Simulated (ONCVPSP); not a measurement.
## What one change does to a pseudopotential (thorium, ONCV)

Th (Z = 90), optimised norm-conserving Vanderbilt (ONCV), made with ONCVPSP 4.0.1 (LDA (Perdew-Zunger), scalar-relativistic). Core [Xe] 4f14 5d10, reference 6s2 6p6 6d2 7s1.75 7p0.25. Waves: 6s+7s: rc 2.65 bohr, ncon 4, nbas 9, qcut 6 1/bohr, 2 projectors; 6p+7p: rc 3.50 bohr, ncon 4, nbas 7, qcut 4.3 1/bohr, 3 projectors, debl 0.6 Ha; 6d: rc 2.85 bohr, ncon 4, nbas 7, qcut 3.9 1/bohr, 3 projectors, debl 2.2 Ha; f scattering state at 0.41 Ha: rc 3.50 bohr, ncon 3, nbas 7, qcut 3.3 1/bohr, 2 projectors, debl 1.1 Ha. Local part: polynomial inside 2.05 bohr (lpopt 5, dvloc0 0 Ha). Core correction: none.

In the f channel the program set the typed energies aside and used -0.159, 0.941 Ha.

All-electron outer shells of the reference configuration (LDA (Perdew-Zunger), scalar-relativistic, ld1.x):

| shell | level (eV) | outermost node (bohr) | outermost maximum (bohr) |
| --- | --- | --- | --- |
| 5d | -91.31 | 0.44 | 0.84 |
| 6s | -46.50 | 0.81 | 1.40 |
| 6p | -23.81 | 0.92 | 1.67 |
| 7s | -4.79 | 1.81 | 3.49 |
| 6d | -3.48 | 1.13 | 2.43 |
| 7p | -1.52 | 2.27 | 4.89 |

Change: reference 6s2 6p6 6d1; waves 6s: rc 2.65 bohr, ncon 4, nbas 9, qcut 6 1/bohr, 2 projectors, debl 1.7 Ha; 6p: rc 3.50 bohr, ncon 4, nbas 7, qcut 4.3 1/bohr, 3 projectors, debl 0.6 Ha. In the s channel the program set the typed energies aside and used -2.518, 0.050 Ha. In the p channel the program set the typed energies aside and used -1.670, 0.050, 0.650 Ha. In the f channel the program set the typed energies aside and used -0.961, 0.050 Ha.

Cutoffs: the cutoffs (Ha) at which the residual kinetic energy of the hardest occupied pseudo-wave falls to 1 and 0.1 mHa per electron; they do not see the model core or the augmentation charge, which bear on the density cutoff. Errors are all-electron minus pseudo energies relative to the spin-unpolarised reference configuration.

**Question.** What does the change do?

**Answer.** The potential gets neither clearly harder nor softer (10 Ha and 12 Ha → 10 Ha and 12 Ha); the range in which the p phases agree widens (upper end 2.3 → 3.6); neither file shows a bound ghost.

| quantity | base | changed |
| --- | --- | --- |
| cutoff, loose | 10 Ha | 10 Ha |
| cutoff, tight | 12 Ha | 12 Ha |
| loose cutoff by channel | s 10 Ha, p 4.8 Ha, d 4.3 Ha | s 10 Ha, p 4.9 Ha, d 4.6 Ha |
| bound ghosts | none | none |
| GHOST(+) flags under 300 eV | s at 85.5 eV | s at 70.8 eV |
| largest error over its own tests, meV | -7.5 | +1494 |
| s: phases at 2.69 bohr within 0.05 rad from the reference energy up to (Ha; the scan ends near 5) | 2.8 | 2.3 |
| p: phases at 3.56 bohr within 0.05 rad from the reference energy up to (Ha; the scan ends near 5) | 2.3 | 3.6 |
| d: phases at 2.89 bohr within 0.05 rad from the reference energy up to (Ha; the scan ends near 5) | to the end of the scan | to the end of the scan |
| f: phases at 3.56 bohr within 0.05 rad from the reference energy up to (Ha; the scan ends near 5) | 1.8 | 1.0 |

Base: The cutoffs count occupied waves only; projector 2 of the f channel, the hardest unoccupied one, needs 30 Ha at the loose tolerance. Changed file: The cutoffs count occupied waves only; projector 2 of the f channel, the hardest unoccupied one, needs 25 Ha at the loose tolerance. These tests converged, but a pseudo level misses the all-electron one widely, so the file describes the atom poorly there or has found another state: 5f1 6s2 6p6 6d2: 5f by 2.3 eV.

Time and hardware: of two timed runs behind this, the shorter took 6.4 s of wall time and the longer 6.9 s, on one thread (processor not recorded).
